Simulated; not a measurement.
Reactions of CH5NSeSi, SMILES `N=C([SiH3])[SeH]`.

Isolated molecules relaxed with PBE0-D4/def2-TZVP; ΔE leaves out vibrations. CCSD(T)/CBS is the MP2 limit (def2-TZVPP, def2-QZVPP) plus CCSD(T) − MP2 in def2-TZVPP, frozen cores. This one scheme is used for every species. DFT in def2-TZVPP. Elements past krypton have def2 core potentials. For Ge, I, Se outer-core shells are correlated without core-valence functions, which leaves a few kJ/mol of doubt a bond. Scalar relativity is left out up to krypton. Each species was taken in one conformer, which may not be the lowest.

```csv
reaction,MP2/CBS(def2) (kJ/mol),CCSD/CBS(def2) (kJ/mol),B2PLYP (kJ/mol),CCSD(T)/CBS(def2) (kJ/mol)
`N=C([SiH3])[SeH]` + `[OH][AlH][OH]` → `[OH][Al]([OH])[SeH]` + `N=C[SiH3]`,-126,-135,-125,-130
`N=C([SiH3])[SeH]` + `COB(O)O` → `OB(O)OC[SiH3]` + `N=C[SeH]`,33,29,28,30
`N=C([SiH3])[SeH]` + `[F][GeH]([F])[Cl]` → `[F][Ge]([F])([Cl])[SeH]` + `N=C[SiH3]`,-67,-73,-69,-70
`N=C([SiH3])[SeH]` + HCl → `N=C(Cl)[SeH]` + SiH₄,44,49,38,47
`N=C([SiH3])[SeH]` + acetic acid → `O=C(O)C[SiH3]` + `N=C[SeH]`,6,3,4,5
`N=C([SiH3])[SeH]` + `[OH][Al]([OH])[SH]` → `[OH][Al]([SH])[O][SiH3]` + `N=C[SeH]`,-112,-119,-120,-113
`N=C([SiH3])[SeH]` + H–F → `N=C(F)[SiH3]` + H₂Se,33,15,5,19
`N=C([SiH3])[SeH]` + `C=CCl` → `C=C(Cl)[SeH]` + `N=C[SiH3]`,31,30,33,31
`N=C([SiH3])[SeH]` + `[AlH2][SH]` → `[AlH2][S][SiH3]` + `N=C[SeH]`,-67,-65,-64,-63
`N=C([SiH3])[SeH]` + `CI` → `N=C([SiH3])CI` + H₂Se,5,2,10,3
```

Largest T1 diagnostic: 0.015, for `CC(=O)O`.

Wall times of runs on species here (2 to 13 atoms): PBE0-D4/def2-TZVPP single point (25 runs), 0.15 to 6.5 s each on 2 to 4 threads, plus one NVIDIA H100 GPU for one of the runs; PBE0-D4/def2-TZVP vibrational analysis (20 runs), 1.2 s to 2.5 min each on 2 to 4 threads. They ran on various AMD EPYC, Arm Neoverse and Intel Xeon processors (where recorded). Some hosts and some GPUs were shared, so the times are rough. The program was a development build.
